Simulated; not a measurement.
One start relaxed at several levels (unnamed code in def2-TZVP; correlated levels with the program's default frozen cores; the program runs unrestricted): CaCl, multiplicity 2.

```xyz
2

Ca    -0.6492    -0.7093    -0.6926
Cl     0.6492     0.7093     0.6926
```
Charge 0, spin multiplicity 2.

CCSD(T) started from a stationary point reached with PBE0/def2-TZVP. Bonds are judged by distance (1.2 times the sum of covalent radii, 1.32 for bridging hydrogen, 1.5 where pieces are held stiffly; atoms across a flat four-ring of two O, N, S or halogen bridges, and doubly bridged s-block atoms, are not joined).

The multiplicity alone is fixed; the levels may sit in different spatial states.

| level | first stationary point | lowering from it (kcal/mol) | final structure | point group | Ca–Cl bonds (Å) | lowest mode (cm⁻¹) | rough cost (core-s, shared machine) |
|---|---|---|---|---|---|---|---|
| PBE | minimum | 0.0 | same bonds | C∞v | 2.425 | 368 | 20 |
| r2SCAN | minimum | 0.0 | same bonds | C∞v | 2.430 | 374 | 30 |
| B3LYP (VWN5) | minimum | 0.0 | same bonds | C∞v | 2.446 | 364 | 30 |
| PBE0 | minimum | 0.0 | same bonds | C∞v | 2.430 | 371 | 30 |
| CCSD(T) | minimum | 0.0 | same bonds | C∞v | (withheld) | (withheld) | 500 (from a pre-relaxed start) |

**Question.** Estimate the withheld CCSD(T) entries.

**Answer.** 
- CCSD(T), Ca–Cl bonds (Å): 2.477
- CCSD(T), lowest mode (cm⁻¹): 361

No other multiplicity that converged ends lower.
PBE, r2SCAN, B3LYP (VWN5), PBE0: At the end point <S²> = 0.75.
CCSD(T): At the end point <S²> of the reference = 0.75.
CCSD(T): Frozen core orbitals: 10, fewer than the noble-gas cores hold.
